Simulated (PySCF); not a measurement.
Core-level binding energies of Al(IMe)F3

Al(IMe)F3, C₅H₈AlF₃N₂.
Structure used (PBE0-D3(BJ)/def2-SVP), in Å, numbered top down from 1:
```
atom  x, y, z in Å
Al1    0.0103   -0.1478   -2.2649
C2     0.0194    0.0074   -0.2324
N3    -0.2203    1.0905    0.5332
C4    -0.4833    2.4199    0.0115
C5    -0.1851    0.7605    1.8674
C6     0.0878   -0.5719    1.9310
N7     0.2114   -1.0078    0.6336
C8     0.4943   -2.3732    0.2282
H9    -1.5395    2.6847    0.1629
H10    0.1545    3.1509    0.5262
H11   -0.2487    2.4168   -1.0614
H12   -0.3440    1.4920    2.6550
H13    0.2103   -1.2328    2.7846
H14    0.9177   -2.3462   -0.7850
H15    1.2228   -2.8161    0.9193
H16   -0.4276   -2.9724    0.2309
F17    1.2662   -1.2372   -2.5657
F18    0.2842    1.4305   -2.8000
F19   -1.4934   -0.7544   -2.6898
```

Level of theory: delta-SCF UKS SCAN, pcX-2 on the ionised atom, pcseg-1 elsewhere, spin-free X2C (PySCF 2.14.0). Vertical ΔSCF values, vacuum level as zero.

Problem. List the computed XPS lines with their assignment.

Solution. 
```csv
atom(s),bonded to,level,binding energy (eV),above the level's lowest (eV),count
Al1,3 F and C,Al 1s,1566.85,0.00,1
F17/F18/F19,Al,F 1s,690.50,0.00,3
N3/N7,3 C,N 1s,407.46,0.00,2
C4/C8,N and 3 H,C 1s,292.57,+0.53,2
C5/C6,"N, C and H",C 1s,292.19,+0.15,2
C2,2 N and Al,C 1s,292.04,0.00,1
```

The listed C 1s values span 0.53 eV, from C2 (bonded to 2 N and Al) to C4/C8 (bonded to N and 3 H). The widest gap between neighbouring values is 0.38 eV, between 292.19 and 292.57 eV.

Problem. Give the binding energy of C 1s of C2 in hartree and in kJ/mol.

Solution. 292.04 eV = 10.7323 Eh = 28178 kJ/mol.

Problem. Which photon wavelength matches the C 1s of C2 threshold?

Solution. λ = hc/E = 12398.42 eV Å / 292.04 eV = 42.455 Å.

One atom of each set of topologically equivalent atoms was ionised and stands for the set; in this conformer not all members are related by symmetry, and their own values weren't computed. Isolated species at its PBE0-D3(BJ)/def2-SVP geometry (one conformer only).

On an Intel Xeon 6975P-C with 2 threads (shared host), this took 80 s wall, 3.5 min CPU and 1.1 GiB of memory at its peak.
